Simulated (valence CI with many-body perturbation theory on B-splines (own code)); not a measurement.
Ac⁸²⁺: electric-dipole lines

Level of theory: configuration interaction combined with many-body perturbation theory (CI+MBPT): five valence electrons over a frozen Dirac-Fock core [He], a basis of 11 s, 11 p, 10 d, 8 f, 5 g, 2 h functions for each j, with the one-electron correlation potential Σ1 (screened to all orders), the two-electron term Σ2, the three-electron term Σ3, Breit, model QED; selected single and double excitations, second order for the rest, scaled by the run's own slope (own B-spline code, finite nucleus).

No measured spectrum was set against this ion. As an estimate, large intervals hold to a few tenths of a per cent, small ones and those within an open d or f shell to about a per cent. Among the levels kept, up to 8600 cm⁻¹ of a level comes from second order outside the variational space, and about a tenth of that is noise between levels of different J, which matters for small intervals.

Lines 101 to 150 of 600 in falling wavelength, among levels below 21617 eV, chosen from the strongest by gf and those to the six lowest levels. Wavelengths and rates use the calculated energies. Electric multipoles are in the length gauge, E1 and E2 with the static RPA response of the core. Weak lines are less certain than strong ones. Lines between different terms over intervals too small for the method are left out, as are lines whose strength nearly cancels. The highest levels of a list are the least certain.

Levels are named by their leading jj configuration (3d3/2^4 stands for four electrons in 3d with j = 3/2), which in mixed levels can hold well under half, so a name can repeat and another be missing. Letters in brackets count levels of one name in rising energy.

```tsv
λ vac (nm)	Upper	Lower	A (s⁻¹)	S (a.u.)
1.107	(2s 2p1/2 2p3/2^2 3p3/2) J=1/2 [b]	(2s 2p1/2 2p3/2^2 3s) J=3/2 [c]	3.84e+12	5.14e-03
1.106	(2s 2p1/2 2p3/2^2 3d3/2) J=5/2 [c]	(2s 2p1/2 2p3/2^2 3p1/2) J=3/2 [b]	4.78e+12	1.91e-02
1.106	(2s^2 2p3/2^2 3d3/2) J=1/2	(2s^2 2p3/2^2 3p1/2) J=3/2	6.51e+12	8.68e-03
1.105	(2s 2p1/2^2 2p3/2 3p3/2) J=5/2 [b]	(2s 2p1/2^2 2p3/2 3s) J=3/2 [b]	8.60e+12	3.44e-02
1.105	(2s^2 2p1/2 2p3/2 3d5/2) J=7/2 [b]	(2s 2p1/2^2 2p3/2 3s) J=5/2	7.90e+11	4.21e-03
1.105	(2s 2p1/2 2p3/2^2 3d3/2) J=7/2 [a]	(2s 2p1/2 2p3/2^2 3p1/2) J=5/2 [a]	5.95e+12	3.17e-02
1.104	(2s 2p1/2 2p3/2^2 3d3/2) J=9/2	(2s 2p1/2 2p3/2^2 3p1/2) J=7/2	6.50e+12	4.33e-02
1.104	(2s^2 2p1/2 2p3/2 3d3/2) J=7/2	(2s^2 2p1/2 2p3/2 3p1/2) J=5/2	6.53e+12	3.47e-02
1.104	(2s 2p1/2 2p3/2^2 3d3/2) J=3/2 [a]	(2s 2p1/2 2p3/2^2 3p1/2) J=3/2 [a]	5.27e+12	1.40e-02
1.104	(2s 2p1/2 2p3/2^2 3p3/2) J=5/2 [c]	(2s 2p1/2 2p3/2^2 3s) J=3/2 [b]	1.86e+12	7.40e-03
1.104	(2s 2p1/2 2p3/2^2 3d3/2) J=1/2 [b]	(2s 2p1/2 2p3/2^2 3p1/2) J=1/2 [b]	5.18e+12	6.88e-03
1.103	(2s^2 2p1/2 2p3/2 3d3/2) J=3/2 [a]	(2s^2 2p1/2 2p3/2 3p1/2) J=1/2	3.63e+12	9.63e-03
1.103	(2s 2p1/2^2 2p3/2 3d3/2) J=1/2 [a]	(2s 2p1/2^2 2p3/2 3p1/2) J=3/2 [a]	6.77e+12	8.98e-03
1.103	(2s 2p1/2 2p3/2^2 3d3/2) J=3/2 [d]	(2s 2p1/2 2p3/2^2 3p1/2) J=3/2 [b]	2.72e+12	7.22e-03
1.103	(2p1/2^2 2p3/2^2 3p3/2) J=7/2	(2p1/2^2 2p3/2^2 3s) J=5/2	9.10e+12	4.82e-02
1.103	(2p1/2^2 2p3/2^2 3p3/2) J=5/2	(2p1/2^2 2p3/2^2 3s) J=5/2	4.79e+12	1.90e-02
1.103	(2s 2p1/2 2p3/2^2 3p3/2) J=1/2 [b]	(2s 2p1/2 2p3/2^2 3s) J=1/2 [b]	3.62e+12	4.79e-03
1.103	(2s 2p1/2 2p3/2^2 3d3/2) J=1/2 [a]	(2s 2p1/2 2p3/2^2 3p1/2) J=3/2 [a]	6.73e+12	8.90e-03
1.102	(2s^2 2p1/2 2p3/2 3p3/2) J=1/2 [a]	(2s^2 2p1/2 2p3/2 3s) J=1/2	6.20e+12	8.18e-03
1.102	(2s 2p1/2 2p3/2^2 3p3/2) J=5/2 [d]	(2s 2p1/2 2p3/2^2 3s) J=5/2 [c]	2.22e+12	8.79e-03
1.101	(2s 2p1/2 2p3/2^2 3d3/2) J=3/2 [d]	(2s 2p1/2 2p3/2^2 3p1/2) J=1/2 [b]	2.85e+12	7.52e-03
1.101	(2s 2p1/2 2p3/2^2 3p3/2) J=3/2 [d]	(2s 2p1/2 2p3/2^2 3s) J=3/2 [d]	2.98e+12	7.84e-03
1.100	(2s 2p1/2 2p3/2^2 3d3/2) J=5/2 [d]	(2s 2p1/2 2p3/2^2 3p1/2) J=3/2 [c]	5.81e+12	2.29e-02
1.100	(2s 2p1/2 2p3/2^2 3p3/2) J=3/2 [b]	(2s 2p1/2 2p3/2^2 3s) J=5/2 [b]	5.39e+12	1.42e-02
1.100	(2s 2p1/2 2p3/2^2 3d3/2) J=5/2 [a]	(2s 2p1/2 2p3/2^2 3p1/2) J=3/2 [a]	2.96e+12	1.17e-02
1.099	(2s 2p1/2^2 2p3/2 3d3/2) J=1/2 [b]	(2s 2p1/2^2 2p3/2 3p1/2) J=1/2	5.86e+12	7.68e-03
1.097	(2s^2 2p1/2 2p3/2 3p3/2) J=7/2	(2s^2 2p1/2 2p3/2 3s) J=5/2	9.69e+12	5.06e-02
1.097	(2s^2 2p1/2 2p3/2 3p3/2) J=3/2 [a]	(2s^2 2p1/2 2p3/2 3s) J=1/2	2.57e+12	6.70e-03
1.097	(2s^2 2p3/2^2 3p3/2) J=7/2	(2s^2 2p3/2^2 3s) J=5/2	9.86e+12	5.13e-02
1.096	(2s^2 2p3/2^2 3p3/2) J=5/2	(2s^2 2p3/2^2 3s) J=5/2	5.18e+12	2.02e-02
1.096	(2s 2p1/2 2p3/2^2 3p3/2) J=7/2 [a]	(2s 2p1/2 2p3/2^2 3s) J=5/2 [a]	9.52e+12	4.94e-02
1.094	(2s^2 2p1/2 2p3/2 3d3/2) J=1/2 [a]	(2s^2 2p1/2 2p3/2 3p1/2) J=1/2	5.94e+12	7.68e-03
1.094	(2s^2 2p1/2 2p3/2 3p3/2) J=5/2 [a]	(2s^2 2p1/2 2p3/2 3s) J=3/2 [a]	9.65e+12	3.74e-02
1.092	(2s 2p1/2^2 2p3/2 3p3/2) J=5/2 [a]	(2s 2p1/2^2 2p3/2 3s) J=3/2 [a]	3.87e+12	1.49e-02
1.092	(2s 2p1/2 2p3/2^2 3p3/2) J=5/2 [d]	(2s 2p1/2 2p3/2^2 3s) J=3/2 [c]	5.94e+12	2.29e-02
1.091	(2s 2p1/2 2p3/2^2 3p3/2) J=3/2 [d]	(2s 2p1/2 2p3/2^2 3s) J=1/2 [b]	3.97e+12	1.02e-02
1.091	(2s 2p1/2 2p3/2^2 3d3/2) J=7/2 [b]	(2s 2p1/2 2p3/2^2 3p1/2) J=7/2	3.67e+12	1.88e-02
1.089	(2s 2p1/2 2p3/2^2 3p3/2) J=3/2 [c]	(2s 2p1/2 2p3/2^2 3s) J=1/2 [a]	8.99e+12	2.29e-02
1.089	(2s 2p1/2 2p3/2^2 3p3/2) J=5/2 [a]	(2s 2p1/2 2p3/2^2 3s) J=5/2 [a]	5.33e+12	2.04e-02
1.088	(2s 2p1/2^2 2p3/2 3p3/2) J=7/2	(2s 2p1/2^2 2p3/2 3s) J=5/2	8.47e+12	4.31e-02
1.087	(2s 2p1/2 2p3/2^2 3p3/2) J=5/2 [e]	(2s 2p1/2 2p3/2^2 3s) J=5/2 [c]	1.58e+12	6.02e-03
1.087	(2s 2p1/2 2p3/2^2 3p3/2) J=7/2 [b]	(2s 2p1/2 2p3/2^2 3s) J=7/2	4.78e+12	2.43e-02
1.087	(2s 2p1/2 2p3/2^2 3p3/2) J=9/2	(2s 2p1/2 2p3/2^2 3s) J=7/2	6.83e+12	4.33e-02
1.087	(2s^2 2p1/2 2p3/2 3d3/2) J=5/2 [b]	(2s^2 2p1/2 2p3/2 3p1/2) J=5/2	2.28e+12	8.65e-03
1.087	(2s 2p1/2 2p3/2^2 3p3/2) J=3/2 [e]	(2s 2p1/2 2p3/2^2 3s) J=3/2 [d]	1.76e+12	4.47e-03
1.087	(2s 2p1/2^2 2p3/2 3p3/2) J=1/2 [a]	(2s 2p1/2^2 2p3/2 3s) J=3/2 [a]	8.30e+12	1.05e-02
1.085	(2s 2p1/2 2p3/2^2 3d3/2) J=5/2 [b]	(2s 2p1/2 2p3/2^2 3p1/2) J=7/2	1.69e+12	6.40e-03
1.085	(2s 2p1/2 2p3/2^2 3d3/2) J=3/2 [e]	(2s 2p1/2 2p3/2^2 3p1/2) J=3/2 [c]	1.64e+12	4.14e-03
1.085	(2s 2p1/2 2p3/2^2 3p3/2) J=3/2 [a]	(2s 2p1/2 2p3/2^2 3s) J=3/2 [a]	5.12e+12	1.29e-02
1.084	(2s 2p1/2 2p3/2^2 3d3/2) J=5/2 [e]	(2s 2p1/2 2p3/2^2 3p1/2) J=5/2 [c]	2.47e+12	9.31e-03
```

Timing: the run behind this took 2.4 min on one thread of Arm Neoverse V1. The host was shared with other jobs.
